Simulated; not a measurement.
Reaction (hydrogenolysis of the Si–N bond): `CN([SiH2]O)[SiH](F)F` + H₂ → `F[SiH2]F` + `CN[SiH2]O`

Calculated with an electronic-structure code (gas phase, PBE0-D4/def2-TZVP geometries, no zero-point term in ΔE). CCSD(T)/CBS adds triple-zeta CCSD(T) − MP2 to the extrapolated MP2 energy (def2 sets, frozen cores). This one scheme is used for every species. Functionals use def2-TZVPP. B3LYP here is the variant with VWN-RPA as its local correlation; programs differ in this. One conformer a species, not always the lowest.

`CN([SiH2]O)[SiH](F)F`:

Z-matrix (Å, degrees):
```
C
N 1 1.472
H 1 1.092 2 110.8
H 1 1.093 2 110.2 3 -118.7
H 1 1.093 2 111.7 3 121.1
Si 2 1.728 1 116.8 3 152.8
Si 2 1.695 1 118.2 3 -31.0
O 6 1.643 2 113.6 1 63.5
H 6 1.484 2 105.9 1 -173.4
H 6 1.479 2 109.1 1 -51.3
F 7 1.589 2 110.0 1 51.8
F 7 1.591 2 111.5 1 -63.3
H 7 1.468 2 111.9 1 174.5
H 8 0.958 6 118.2 2 65.9
```

H₂:

```xyz
2

H     0.089   -0.356   -0.066
H    -0.089    0.356    0.066
```

`F[SiH2]F`:

Cartesian coordinates in Å:
```
F -1.257 -0.329 0.853
Si 0.046 0.020 0.020
F -0.244 -0.309 -1.504
H 0.309 1.465 0.146
H 1.145 -0.846 0.485
```

`CN[SiH2]O`:

Z-matrix (Å, degrees):
```
C
N 1 1.446
H 1 1.097 2 113.4
H 1 1.093 2 109.4 3 -120.0
H 1 1.094 2 111.4 3 121.9
Si 2 1.705 1 125.5 3 97.3
H 2 1.008 1 113.7 3 -65.2
O 6 1.652 2 118.0 1 -83.0
H 6 1.489 2 105.4 1 38.4
H 6 1.479 2 107.7 1 160.6
H 8 0.958 6 117.8 2 73.7
```

| level | ΔE (kJ/mol) | difference from CCSD(T)/CBS |
| --- | --- | --- |
| PBE-D4 | 63.8 | -5.1 |
| r2SCAN-D4 | 71.1 | 2.2 |
| B3LYP-D4 | 66.3 | -2.6 |
| ωB97X-V | 64.6 | -4.3 |
| B2PLYP | 58.5 | -10.4 |
| PBE | 52.7 | -16.2 |
| r2SCAN | 68.0 | -0.9 |
| PBE0 | 54.0 | -14.9 |
| B3LYP | 48.6 | -20.3 |
| HF/def2-TZVPP | 43.5 | -25.4 |
| MP2/def2-TZVPP | 72.7 | 3.8 |
| CCSD(T)/def2-TZVPP | 67.5 | -1.4 |
| HF/def2-QZVPP | 43.9 | -25.0 |
| SCS-MP2/def2-QZVPP | 66.3 | -2.6 |
| HF/CBS(def2) | 43.9 | -25.0 |
| CCSD/CBS(def2) | 63.9 | -5.0 |
| CCSD(T)/CBS | 68.9 | 0 |

Largest T1 diagnostic among the species: 0.012.

The D4 term adds +17.7 kJ/mol with B3LYP and +9.9 kJ/mol with PBE0; it sums over pairs of atoms, weighted by their polarisabilities, and B3LYP, whose exchange is more repulsive, gets the larger term. In def2-TZVPP, CCSD(T) changes the Hartree–Fock value by +24.0 kJ/mol (the triples alone add +5.0 kJ/mol) and MP2 changes it by +29.3 kJ/mol.

CCSD(T)/CBS has its own doubt, a few kJ/mol and more with outer-core shells, so smaller differences from it don't rank the levels.

Wall-clock times of runs on species here (2 to 14 atoms): PBE-D4/def2-TZVPP single point (4 runs), 0.1 to 3.3 s each on 2 to 4 threads, plus one NVIDIA H100 GPU for one of the runs; B3LYP-D4/def2-TZVPP single point (4 runs), 0.1 to 4.8 s each on 2 to 4 threads, plus one NVIDIA H100 GPU for one of the runs; CCSD(T)/def2-QZVPP single point (2 runs), 0.15 to 11 s each on 2 to 4 threads; PBE0-D4/def2-TZVP relaxation (4 runs), 0.15 s to 2.4 min each on 2 to 4 threads, plus one NVIDIA H100 GPU for one of the runs. They ran on AMD EPYC 7R13 or Arm Neoverse V2 (where recorded). Some hosts and some GPUs were shared, and the program was a development build.
